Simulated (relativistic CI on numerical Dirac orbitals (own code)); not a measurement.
**Inner-shell lines of Er⁴⁶⁺**

Method of calculation: Dirac-Coulomb-Breit CI, orbitals from a KLI potential per configuration, a model potential for QED, valence Slater integrals scaled by 0.9 (own radial code, finite nucleus).

CI space (outside the closed core 1s2 2p6 3s2 3p6): 2s²3d⁴, 2s3d⁴4p. Levels of other configurations are missing.

The table holds the strongest lines. The upper levels have an inner-shell vacancy. Auger decay, open to those above the ionisation limit, is not computed, and radiative decays to configurations outside the model are missing too. Absolute energies can be off by a few tenths of a per cent, and at this charge the scaling can make term splittings too narrow, so close lines can change order. LS names give the leading component, which can be well under half, for lower levels too. Brackets number the levels in order of energy.

```tsv
E (eV)	Upper	Lower	A (s⁻¹)	gA (s⁻¹)
10176.8	2s3d⁴4p ³G°5 [41]	2s²3d⁴ ³F4 [3]	7.14e+13	7.86e+14
10177.6	2s3d⁴4p ⁵I°6 [63]	2s²3d⁴ ³H5 [10]	6.02e+13	7.82e+14
10179.1	2s3d⁴4p ³G°5 [96]	2s²3d⁴ ³F4 [17]	6.87e+13	7.55e+14
10179.2	2s3d⁴4p ³I°7 [65]	2s²3d⁴ ¹I6 [11]	7.29e+13	1.09e+15
10180.5	2s3d⁴4p ³H°6 [137]	2s²3d⁴ ³G5 [22]	5.88e+13	7.64e+14
10182.9	2s3d⁴4p ³I°7 [143]	2s²3d⁴ ³H6 [23]	7.23e+13	1.08e+15
10185.6	2s3d⁴4p ³H°5 [185]	2s²3d⁴ ¹G4 [29]	6.78e+13	7.46e+14
10187.2	2s3d⁴4p ³G°5 [267]	2s²3d⁴ ³F4 [32]	7.05e+13	7.75e+14
10261.6	2s3d⁴4p ³H°6 [197]	2s²3d⁴ ¹I6 [11]	7.21e+13	9.37e+14
10262.6	2s3d⁴4p ³F°4 [300]	2s²3d⁴ ³G5 [22]	8.04e+13	7.23e+14
10263.1	2s3d⁴4p ³G°5 [204]	2s²3d⁴ ¹I6 [11]	9.11e+13	1.00e+15
10264.3	2s3d⁴4p ³H°6 [303]	2s²3d⁴ ³H6 [23]	7.44e+13	9.67e+14
10266.6	2s3d⁴4p ³G°5 [305]	2s²3d⁴ ³H6 [23]	7.81e+13	8.59e+14
10269.5	2s3d⁴4p ³H°5 [243]	2s²3d⁴ ³G4 [13]	7.64e+13	8.41e+14
10271.3	2s3d⁴4p ³I°7 [233]	2s²3d⁴ ¹I6 [11]	8.11e+13	1.22e+15
10272.2	2s3d⁴4p ³G°5 [270]	2s²3d⁴ ³F4 [17]	7.60e+13	8.37e+14
10272.9	2s3d⁴4p ³H°6 [229]	2s²3d⁴ ³H5 [10]	6.22e+13	8.08e+14
10274.6	2s3d⁴4p ⁵F°5 [309]	2s²3d⁴ ⁵D4 [19]	6.85e+13	7.54e+14
10275.5	2s3d⁴4p ³I°7 [328]	2s²3d⁴ ³H6 [23]	7.87e+13	1.18e+15
10277.5	2s3d⁴4p ³G°5 [381]	2s²3d⁴ ³F4 [32]	7.62e+13	8.39e+14
```

The calculation behind this took 0.98 s (wall time) on one thread (processor not recorded).
